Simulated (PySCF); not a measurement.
Correlation energy of Mt⁹⁷⁺ (meitnerium, charge +97)

Starting occupation: [Ne] 3s2. All numbers are calculated (PySCF 2.14, X2C-1e with screened-nucleus spin-orbit coupling, Gaussian nucleus, in an even-tempered Gaussian basis (16 s from 17 bohr⁻², ratio 2.6; 15 p from 22 bohr⁻², ratio 2.6; 6 d from 23 bohr⁻², ratio 2.8; 4 f from 300 bohr⁻², ratio 2.8)). Frozen: 1s2; 10 electrons correlated; the 46 highest virtual spinors left out.

MP2 pair energies summed by pair of shells (mhartree):

```tsv
pair	energy	share (%)
3s1/2-3s1/2	-124.65	21.0
2p1/2-2p3/2	-116.74	19.7
2p3/2-2p3/2	-108.20	18.3
2p3/2-3s1/2	-65.24	11.0
2p3/2-2s1/2	-52.73	8.9
2p1/2-2s1/2	-37.32	6.3
2p1/2-2p1/2	-31.69	5.4
2p1/2-3s1/2	-24.56	4.1
2s1/2-2s1/2	-17.48	3.0
2s1/2-3s1/2	-13.57	2.3
```

Total MP2 correlation energy: -592.18 mhartree.

The virtual space was cut to 54 spinors, which keep -502.16 of the -592.18 mhartree of MP2 correlation.

```json
{"level": "CCSD", "correlation energy (mhartree)": "-545.97"}
```

Diagnostics: T1 = 4.1e-05, largest double amplitude 0.073.

Cost of the coupled-cluster step: of the order of 50 core-seconds, for 10 occupied and 54 virtual spinors.

The coupled-cluster values are those of the cut space; adding the MP2 remainder, -90.02 mhartree, estimates the full space.

At this charge the one-electron X2C treatment keeps the bare 1/r₁₂, with no two-electron picture change or Breit term. The effect here is smaller than on the frozen 1s shell.
